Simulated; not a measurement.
Question: Cm87+, 9 electrons, occupied as [He] 2s2 2p5 (the NIST ground configuration). Calculated with a radial shooting solver on a logarithmic mesh with Libxc functionals: Dirac Kohn-Sham, exchange-only PBE, spin-unpolarised, spherical densities, finite nucleus; open shells fill j = l - 1/2 first; Fermi nuclear charge, rms radius 5.8153 fm.

Spin-orbit splittings of the eigenvalues, e(l+1/2) - e(l-1/2), with zeta = 2 splitting/(2l+1) and mean radii in bohr:

shell  occ.  splitting (eV)  zeta (eV)  <r> j=l-1/2  <r> j=l+1/2
2p        5            4943       3295      0.04171      0.05202
3p        0               ?          ?       0.1170       0.1321

Estimate the 3p splitting.

Answer: 1404 eV (zeta = 936.3 eV).

Time and hardware: the calculation behind this took 0.03 s of wall time on one thread (processor not recorded).
